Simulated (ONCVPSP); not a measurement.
## Am (Z = 95): one change to an ONCV potential, before and after

```json
{"Element": "americium", "Generator": "ONCVPSP 4.0.1", "Type": "optimised norm-conserving Vanderbilt (ONCV)", "Functional": "PBE", "Relativity": "scalar-relativistic", "Frozen core": "[Xe] 4f14 5d10", "Valence charge": "17", "Reference configuration": "5f6 6s2 6p6 6d1 7s2", "Partial waves": "6s+7s: rc 2.60 bohr, ncon 5, nbas 8, qcut 4.5 1/bohr, 2 projectors; 6p: rc 2.85 bohr, ncon 4, nbas 6, qcut 3.7 1/bohr, 1 projector; 6d: rc 3.20 bohr, ncon 3, nbas 8, qcut 4.9 1/bohr, 1 projector; 5f: rc 1.20 bohr, ncon 4, nbas 8, qcut 8.8 1/bohr, 2 projectors, debl 1.6 Ha", "Local potential": "polynomial inside 0.85 bohr (lpopt 5, dvloc0 0 Ha)", "Core correction": "none"}
```

Change: local potential polynomial inside 1.05 bohr (lpopt 5, dvloc0 0 Ha).

Cutoffs: the cutoffs (Ha) at which the residual kinetic energy of the hardest occupied pseudo-wave falls to 1 and 0.1 mHa per electron; they do not see the model core or the augmentation charge, which bear on the density cutoff. Errors are all-electron minus pseudo energies relative to the spin-unpolarised reference configuration.

Task: What does the change do?

Result: The potential gets neither clearly harder nor softer (172 Ha and 197 Ha → 172 Ha and 197 Ha); both files keep a bound ghost (d, p, s); the lowest positive-energy flag moves from s at 47.9 eV to none; of the 4 tests that both files solve, the error grows in 3 and shrinks in 1 by more than 15 % and 0.3 meV (median size 10.4 → 19.0 meV); the range in which the s phases agree widens (upper end 1.5 → 2.9); the range in which the d phases agree widens (upper end 0.8 → 3.5).

| quantity | base | changed |
| --- | --- | --- |
| cutoff, loose | 172 Ha | 172 Ha |
| cutoff, tight | 197 Ha | 197 Ha |
| bound ghosts | s, p, d | s, p, d |
| GHOST(+) flags under 300 eV | s at 47.9 eV | none |
| error for 5f7 6s2 6p6 6d0 7s2, meV [ΔE -2.65 eV] | +1.9 | -27 |
| error for 5f7 6s2 6p6 6d0 7s1, meV [ΔE 3.74 eV] | +8.9 | -22 |
| error for 5f7 6s2 6p6 6d0 7s0, meV [ΔE 15.62 eV] | +18 | -13 |
| error for 5f7 6s2 6p6 6d0.5 7s1.5, meV [ΔE -1.29 eV] | +12 | -16 |
| s: phases at 2.64 bohr within 0.05 rad from the reference energy up to (Ha; the scan ends near 5) | 1.5 | 2.9 |
| p: phases at 2.89 bohr within 0.05 rad from the reference energy up to (Ha; the scan ends near 5) | -0.1 | 0.0 |
| d: phases at 3.25 bohr within 0.05 rad from the reference energy up to (Ha; the scan ends near 5) | 0.8 | 3.5 |
| f: phases at 1.22 bohr within 0.05 rad from the reference energy up to (Ha; the scan ends near 5) | to the end of the scan | to the end of the scan |

 A true bound ghost makes a file unfit for plane-wave use even where its test errors are small: the radial tests pick states by their node count and pass the ghost by.

The phases are scanned on a grid, which can step over a narrow ghost, so a range of agreement may be shorter than given.

Timing: of two timed runs behind this, the shorter took 6.1 s of wall time and the longer 6.2 s, on one thread (processor not recorded).
